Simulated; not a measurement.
Results of a calculation; reference values are marked as such.
Neutral mendelevium inside a hard spherical wall (all orbitals vanish at R), configuration held at [Rn] 5f13 7s2 and not refilled when levels cross. Code: a radial shooting solver on a logarithmic mesh with Libxc functionals. Model: scalar-relativistic Kohn-Sham, PBE, spin-unpolarised, spherical densities, finite nucleus; Fermi nuclear charge, rms radius 5.89 fm (estimated from 0.836 A^(1/3) + 0.57 fm). Eigenvalues in eV, with the zero of energy where the potential of the charges vanishes at infinity; a dash marks a level that is unbound or too diffuse for the functional's potential to be trusted. A positive occupied level is held by the wall or, in an anion where self-interaction has pushed it up, behind a barrier. The pressure on the wall is -dE/dV.

R (bohr)	E (hartree)	kinetic (hartree)	e(6s)	e(6p)	e(5f)	e(7s)	e(7p, empty)	e(6d, empty)	pressure (GPa)
free	-35608.4112	43749.952	-61.699	-25.292	-5.428	-4.075	-0.818	-0.384	0
12	-35608.4110	43749.955	-61.679	-25.272	-5.408	-4.059	-0.677	-0.320	0.00335
10	-35608.4097	43749.969	-61.591	-25.185	-5.321	-3.987	-0.391	-0.182	0.0369
5	-35608.1811	43751.134	-58.283	-22.028	-2.034	0.750	9.044	4.129	23.2
3.5	-35606.9576	43756.614	-51.245	-15.438	5.436	17.309	35.583	14.534	403
3	-35605.2339	43764.146	-44.711	-8.731	12.795	35.817	61.865	24.907	1390
1.5	-35522.4788	44061.505	109.12	188.16	151.62	504.19	612.65	286.58	264000

Timing: 7 timed runs behind this took 0.2 to 0.24 s of wall time each (median 0.22 s), on one thread (processor not recorded).
